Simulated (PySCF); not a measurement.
Species: (Me)2Al-O-SiH3, C2H9AlOSi.
Cartesian coordinates in Å at the PBE0-D3(BJ)/def2-SVP level; atoms count from 1:
```
atom  x, y, z in Å
Al1    0.2340   -0.5625    0.0401
C2    -0.9871   -1.8127    0.9053
C3     1.9821   -1.0133   -0.6938
O4    -0.2768    1.0653   -0.0924
Si5   -0.9086    2.5772   -0.1804
H6    -0.6474   -2.8586    0.8441
H7    -1.1002   -1.5632    1.9747
H8    -1.9969   -1.7564    0.4656
H9     1.9023   -1.1729   -1.7835
H10    2.3984   -1.9382   -0.2637
H11    2.7137   -0.2025   -0.5480
H12   -2.3873    2.5261   -0.4078
H13   -0.6545    3.3248    1.0907
H14   -0.2912    3.3429   -1.3077
```

Theory: PySCF 2.14.0, density-fitted response routines, TDDFT CAM-B3LYP/def2-SVPD, vertical, gas phase, core orbitals frozen in the response.

Ground-to-excited transition dipoles (e·a0, same axes as the geometry; the sign carries no meaning), for the states with f of 0.002 or more among the lowest 10:

```
state  E (eV)      μx      μy      μz
   S2   6.477   0.719   0.187  -0.420
   S3   7.260   0.351   0.079  -0.207
   S6   7.898   0.163  -0.451  -0.019
   S7   7.980  -0.326   0.857  -0.014
   S8   8.014   0.106  -0.309   0.006
   S9   8.196   0.480   0.222  -0.270
  S10   8.285   0.135   0.075   0.362
```

Question: What oscillator strength does each state have?

Answer: f = (2/3) ΔE |μ|² with ΔE in hartree (27.2114 eV).

| state | \|μ\|² (au) | \|μ\| (D) | f |
| --- | --- | --- | --- |
| S2 | 0.728 | 2.17 | 0.115 |
| S3 | 0.172 | 1.06 | 0.031 |
| S6 | 0.230 | 1.22 | 0.044 |
| S7 | 0.842 | 2.33 | 0.165 |
| S8 | 0.107 | 0.83 | 0.021 |
| S9 | 0.353 | 1.51 | 0.071 |
| S10 | 0.155 | 1.00 | 0.031 |

Question: What angle do the transition dipoles of S7 and S10 make?

Answer: |cos θ| = |μa·μb| / (|μa| |μb|) = 0.04, so θ ≈ 88° (taken between 0 and 90°, since the signs are arbitrary).

Question: How is the summed strength of these states shared among x, y and z?

Answer: (2/3) Σ ΔE μα² gives 0.182 for x, 0.219 for y and 0.077 for z, 0.478 in all.

Question: What peak molar absorption coefficient would the strongest computed level give as a lone Gaussian band 0.3 eV wide at half height?

Answer: ε(max) = 2.175×10⁸ f / FWHM, with the width in cm⁻¹. S7: 2.175×10⁸ × 0.1645 / 2420 ≈ 15000 L mol⁻¹ cm⁻¹.

The vertical ionisation energy (ΔSCF) is 9.77 eV, 1.49 eV above S10.

The TDDFT CAM-B3LYP/def2-SVPD run behind this (14 atoms in its input) needed 4.7 min on one thread of Intel Xeon at 2.5 GHz, with a peak memory of 1 GiB. The host was shared with other jobs.
